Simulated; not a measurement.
Results of a calculation; reference values are marked as such.
Species: Fm XXI. Configuration: [Hg] (the NIST ground configuration). Level of theory: scalar-relativistic Kohn-Sham, LDA (Slater exchange, VWN5 correlation), spin-polarised, spherical densities, finite nucleus; Fermi nuclear charge, rms radius 5.89 fm (estimated from 0.836 A^(1/3) + 0.57 fm) (a radial shooting solver on a logarithmic mesh with Libxc functionals).

Normalised radial functions P(r) = r R(r), r in bohr:

```
   r/bohr * 5s, o 5p, + 5d (the largest magnitude, 1.63, reaches the edge; | marks zero, & curves that meet)
  0.00229                             &    *
 0.002645                             +o   *
  0.00303                             +o   *
 0.003472                             +o    *
 0.004009                             +o    *
 0.004593                             +o    *
 0.005263                             + o  *
 0.006078                             + o  *
 0.006963                             +  o *
 0.007978                             +  o*
 0.009213                             +  *o
  0.01056                             + * o
  0.01209                             +*   o
  0.01397                            *|+    o
    0.016                           * |+    o
  0.01833                         *   |+     o
  0.02117                       *     | +     o
  0.02426                      *      | +     o
  0.02779                     *       |  +    o
  0.03209                     *       |   +  o
  0.03677                     *       |    +o
  0.04212                       *     |   o +
  0.04826                         *   | o    +
  0.05574                            o*        +
  0.06386                         o   |   *    +
  0.07316                      o      |       * +
  0.08449                   o         |         +*
   0.0968                  o          |        +  *
   0.1109                   o         |     +   *
   0.1281                      o      |  + *
   0.1467                           &*|
   0.1681                     *+      |    o
   0.1942               *  +          |          o
   0.2224             * +             |              o
   0.2548               &             |              o
   0.2943                  +   *      |          o
   0.3372                        +    |  &
   0.3863                       o     |  +          *
   0.4461             o               |          +           *
   0.5111      o                      |                 +        *
   0.5856   o                         |                      +   *
   0.6763     o                       |                     * +
   0.7748         o                   |               *     +
   0.8877               o             |         *      +
    1.017                    o        |    *      +
    1.175                         o   | *    +
    1.346                           o |*  +
    1.542                            o* +
     1.78                             &+
     2.04                             &
    2.337                             &
    2.699                             &
    3.092                             &
```

5s: eigenvalue -872.31 eV, 4 radial nodes at r = 0.0131, 0.0554, 0.144, 0.324 bohr, <r> = 0.556 bohr, 90 % of the charge inside 0.780 bohr. 5p: eigenvalue -711.85 eV, 3 radial nodes at r = 0.0533, 0.152, 0.355 bohr, <r> = 0.621 bohr, 90 % of the charge inside 0.876 bohr. 5d: eigenvalue -557.08 eV, 2 radial nodes at r = 0.139, 0.370 bohr, <r> = 0.690 bohr, 90 % of the charge inside 0.983 bohr.

Time and hardware: the run behind this took 0.28 s of wall time on one thread (processor not recorded).
